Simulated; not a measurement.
Input (r2SCAN0/def2-TZVPD):

Input:
```yaml
crystal:
  periodic: [false, false, false]
  atoms:
    - {symbol: C, position_ang: [2.55642617, 0.04130018, -0.64730132]}
    - {symbol: C, position_ang: [1.13546193, 0.45725321, -0.76755704]}
    - {symbol: C, position_ang: [0.05668055, -0.18055245, 0.04378963]}
    - {symbol: C, position_ang: [0.17053696, 0.22017918, 1.52980535]}
    - {symbol: C, position_ang: [-1.33051595, 0.13869590, -0.53193345]}
    - {symbol: C, position_ang: [-2.48436442, -0.60721000, 0.13243711]}
    - {symbol: H, position_ang: [3.04991275, 0.48602525, 0.23097054]}
    - {symbol: H, position_ang: [3.14233795, 0.34297366, -1.51773699]}
    - {symbol: H, position_ang: [2.64716327, -1.04357288, -0.53321122]}
    - {symbol: H, position_ang: [0.90558156, 1.37961327, -1.29036282]}
    - {symbol: H, position_ang: [0.19873043, -1.27042574, -0.00229357]}
    - {symbol: H, position_ang: [1.16658813, 0.00200929, 1.91710144]}
    - {symbol: H, position_ang: [-0.54972898, -0.32020995, 2.14605454]}
    - {symbol: H, position_ang: [-0.01105129, 1.29104900, 1.65046120]}
    - {symbol: H, position_ang: [-1.31837314, -0.09614802, -1.59988878]}
    - {symbol: H, position_ang: [-1.49899303, 1.21880560, -0.45821248]}
    - {symbol: H, position_ang: [-2.32405443, -1.68791178, 0.09745324]}
    - {symbol: H, position_ang: [-2.60589302, -0.32394877, 1.17893700]}
    - {symbol: H, position_ang: [-3.42757156, -0.39625512, -0.37471389]}
basis:
  gaussian:
    orbitals: def2-TZVPD
hamiltonian:
  xc: {name: r2SCAN0}
magnetization: {spin_polarized: true, initial_magnetization: 1}
output: {forces: true}
```

End of the output:

```
Atom 5 at    -2.484364    -0.607210     0.132437 Å, force     0.111741     0.047675    -0.037156 eV/Å
Atom 6 at     3.049913     0.486025     0.230971 Å, force    -0.083318    -0.051385    -0.121881 eV/Å
Atom 7 at     3.142338     0.342974    -1.517737 Å, force    -0.080965    -0.042518     0.102499 eV/Å
Atom 8 at     2.647163    -1.043573    -0.533211 Å, force    -0.023109     0.131713    -0.023432 eV/Å
Atom 9 at     0.905582     1.379613    -1.290363 Å, force     0.011791    -0.069712     0.047716 eV/Å
Atom 10 at     0.198730    -1.270426    -0.002294 Å, force    -0.014836     0.098506    -0.007841 eV/Å
Atom 11 at     1.166588     0.002009     1.917101 Å, force    -0.092273     0.017542    -0.051375 eV/Å
Atom 12 at    -0.549729    -0.320210     2.146055 Å, force     0.073325     0.053161    -0.072088 eV/Å
Atom 13 at    -0.011051     1.291049     1.650461 Å, force     0.015560    -0.105050    -0.020553 eV/Å
Atom 14 at    -1.318373    -0.096148    -1.599889 Å, force     0.004662     0.017582     0.101118 eV/Å
Atom 15 at    -1.498993     1.218806    -0.458212 Å, force     0.023799    -0.098849    -0.000713 eV/Å
Atom 16 at    -2.324054    -1.687912     0.097453 Å, force    -0.009059     0.123634    -0.000915 eV/Å
Atom 17 at    -2.605893    -0.323949     1.178937 Å, force     0.019668    -0.021781    -0.115344 eV/Å
Atom 18 at    -3.427572    -0.396255    -0.374714 Å, force     0.114986    -0.019320     0.054814 eV/Å
Dipole moment:     0.017854    -0.003680     0.025621 e Å
```
